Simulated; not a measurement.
Values are calculated unless marked as measured or tabulated.
Species: Md+. Configuration: [Rn] 5f13.5 7s0.5 (fractional occupations, a model configuration).

Code: a radial shooting solver on a logarithmic mesh with Libxc functionals. Model: scalar-relativistic Kohn-Sham, RPBE, spin-unpolarised, spherical densities, finite nucleus; Fermi nuclear charge, rms radius 5.89 fm (estimated from 0.836 A^(1/3) + 0.57 fm).

Energy parts (eV):
part                       energy
total                  -968973.60
kinetic                1190557.46
electron-nucleus      -2499923.49
Hartree                 355682.37
exchange-correlation    -15289.93

Orbitals (lengths in bohr, moments of r in powers of bohr):
[
 {"orbital": "1s", "occ.": "2", "eigenvalue (eV)": "-146217.4", "<r^4>": "1.170e-07", "<1/r>": "146.7"},
 {"orbital": "2s", "occ.": "2", "eigenvalue (eV)": "-28374.19", "<r^4>": "0.00001524", "<1/r>": "34.66"},
 {"orbital": "2p", "occ.": "6", "eigenvalue (eV)": "-22699.98", "<r^4>": "0.00001547", "<1/r>": "27.27"},
 {"orbital": "3s", "occ.": "2", "eigenvalue (eV)": "-7371.862", "<r^4>": "0.0005361", "<1/r>": "12.64"},
 {"orbital": "3p", "occ.": "6", "eigenvalue (eV)": "-5829.366", "<r^4>": "0.0006937", "<1/r>": "10.60"},
 {"orbital": "3d", "occ.": "10", "eigenvalue (eV)": "-4679.528", "<r^4>": "0.0005440", "<1/r>": "9.713"},
 {"orbital": "4s", "occ.": "2", "eigenvalue (eV)": "-1976.533", "<r^4>": "0.01034", "<1/r>": "5.542"},
 {"orbital": "4p", "occ.": "6", "eigenvalue (eV)": "-1474.671", "<r^4>": "0.01516", "<1/r>": "4.740"},
 {"orbital": "4d", "occ.": "10", "eigenvalue (eV)": "-1036.406", "<r^4>": "0.01859", "<1/r>": "4.273"},
 {"orbital": "4f", "occ.": "14", "eigenvalue (eV)": "-596.0299", "<r^4>": "0.01865", "<1/r>": "3.933"},
 {"orbital": "5s", "occ.": "2", "eigenvalue (eV)": "-457.0300", "<r^4>": "0.1667", "<1/r>": "2.570"},
 {"orbital": "5p", "occ.": "6", "eigenvalue (eV)": "-295.7550", "<r^4>": "0.2860", "<1/r>": "2.175"},
 {"orbital": "5d", "occ.": "10", "eigenvalue (eV)": "-145.1653", "<r^4>": "0.5515", "<1/r>": "1.827"},
 {"orbital": "6s", "occ.": "2", "eigenvalue (eV)": "-65.9489", "<r^4>": "4.243", "<1/r>": "1.076"},
 {"orbital": "6p", "occ.": "6", "eigenvalue (eV)": "-30.0117", "<r^4>": "13.07", "<1/r>": "0.8071"},
 {"orbital": "5f", "occ.": "13.5", "eigenvalue (eV)": "-9.4617", "<r^4>": "6.458", "<1/r>": "1.229"},
 {"orbital": "7s", "occ.": "0.5", "eigenvalue (eV)": "-8.7977", "<r^4>": "336.9", "<1/r>": "0.3436"},
 {"orbital": "6d", "occ.": "0", "eigenvalue (eV)": "-5.0572", "<r^4>": "404.3", "<1/r>": "0.3826"},
 {"orbital": "7p", "occ.": "0", "eigenvalue (eV)": "-4.8136", "<r^4>": "1375", "<1/r>": "0.2343"}
]

The highest occupied level is 7s at -8.798 eV. Summed over all electrons, <r^2> = 62.42 bohr^2, which gives a Langevin (diamagnetic) susceptibility term of -49.4 x 10^-6 cm^3/mol.

Run time: the calculation behind this took 0.18 s on one thread (processor not recorded).
